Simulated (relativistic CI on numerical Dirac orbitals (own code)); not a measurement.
Input to a radial Dirac CI calculation:

```
atom Am  Z=95  charge=93  electrons=2
nucleus A=243  rms_radius_fm=5.9048
hamiltonian dirac-coulomb  breit=on  qed=on  c_scale=1
orbitals kli  potential=per-configuration
slater_scale 1
correlation none
mixing on
configurations
  1s2
  1s 2p
  1p 2p
  1s 1p
end
```

(1) How did the run end?

Answers

(1) The self-consistent field of one configuration failed: SCF of 1p 2p ended with code -1.
